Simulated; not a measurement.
Results of a calculation; reference values are marked as such.
These are the eigenvalues of the occupied orbitals of an atom or ion with whole-number occupations (hartree). Level of theory: Dirac Kohn-Sham, PBE, spin-unpolarised, spherical densities, finite nucleus; Fermi nuclear charge, rms radius of each element as measured or else 0.836 A^(1/3) + 0.57 fm (a radial shooting solver on a logarithmic mesh with Libxc functionals).

| orbital | eigenvalue |
|---|---|
| 1s1/2 | -7791.088 |
| 2s1/2 | -1641.578 |
| 2p1/2 | -1607.553 |
| 2p3/2 | -1118.030 |
| 3s1/2 | -470.8292 |
| 3p1/2 | -452.7679 |
| 3p3/2 | -333.5071 |
| 3d3/2 | -303.8772 |
| 3d5/2 | -284.4879 |
| 4s1/2 | -162.5933 |
| 4p1/2 | -153.4260 |
| 4p3/2 | -118.7292 |
| 4d3/2 | -104.2077 |
| 4d5/2 | -98.80585 |
| 4f5/2 | -79.90287 |
| 4f7/2 | -78.27835 |
| 5s1/2 | -68.68036 |
| 5p1/2 | -64.38919 |
| 5p3/2 | -53.41168 |
| 5d3/2 | -46.91715 |
| 5d5/2 | -45.26281 |
| 5f5/2 | -37.27421 |

Which element is it, and in what charge state? The configuration may be excited.

Answer. Z = 116, livermorium, charge +34: Lv34+ in [Xe] 4f14 5d(3/2: 3, 5/2: 6) 5f(5/2: 5, 7/2: 0). The list shows which subshells hold electrons but not how many an open one holds; the 1s level, -7791.1 hartree, gives Z - s = 124.8 by -(Z - s)^2/2, which with screening and relativity narrows Z to a few neighbours, and the depths of the outer levels then fix element, charge and occupations together.

The calculation behind this needed 0.22 s of wall time on one thread (processor not recorded).
